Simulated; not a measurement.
niobium atom (Nb), sextet (core potentials on Nb).

Here is a job for the program.
Input:
```yaml
crystal:
  periodic: [false, false, false]
  atoms:
    - {symbol: Nb, position_ang: [0.00000000, 0.00000000, 0.00000000]}
basis:
  gaussian:
    orbitals: def2-SVPD
hamiltonian:
  xc: hf
magnetization: {spin_polarized: true, initial_magnetization: 5}
```

Problem. What does this run give for the <S^2>, number of basis functions, total energy?

Solution. 
```
Quantity                           Value
-------------------------  -------------
<S^2>                              8.754
number of basis functions             34
total energy               -56.313388 Ha
```
